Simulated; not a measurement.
All-electron atom: the scandium ion Sc4+ in [Ne] 3s2 3p5. All-electron calculation, scalar-relativistic Kohn-Sham, SOGGA, spin-polarised, spherical densities, point nucleus; open shells are filled with parallel spins first. Program: a radial shooting solver on a logarithmic mesh with Libxc functionals.

Radial electron density D(r) = 4 pi r^2 rho(r):

r (bohr),D(r) (e/bohr),spin D(r)
0.005477,1.959,-0.0000152
0.006963,2.957,-0.0000122
0.008852,4.390,0.00000883
0.01125,6.379,0.0000800
0.01431,9.020,0.000279
0.01804,12.21,0.000762
0.02293,16.00,0.00195
0.02916,19.87,0.00465
0.03706,23.09,0.0105
0.04712,24.75,0.0225
0.05942,24.28,0.0443
0.07554,21.91,0.0831
0.09603,19.17,0.142
0.1221,18.37,0.217
0.1552,20.76,0.284
0.1957,24.62,0.297
0.2488,26.20,0.217
0.3163,22.29,0.0695
0.4021,14.46,-0.00377
0.5111,8.089,0.179
0.6498,6.638,0.627
0.8195,7.828,1.03
1.042,7.513,1.06
1.324,4.736,0.685
1.684,1.845,0.270
2.14,0.4200,0.0608
2.699,0.05488,0.00776
3.431,0.003042,0.000403

D(r) has 3 maxima, at r = 0.0502, 0.239, 0.902 bohr, and minima at 0.115, 0.619 bohr, inside which lie 2.14, 10.37 electrons.

Timing: the calculation behind this took 0.2 s of wall time on one thread (processor not recorded).
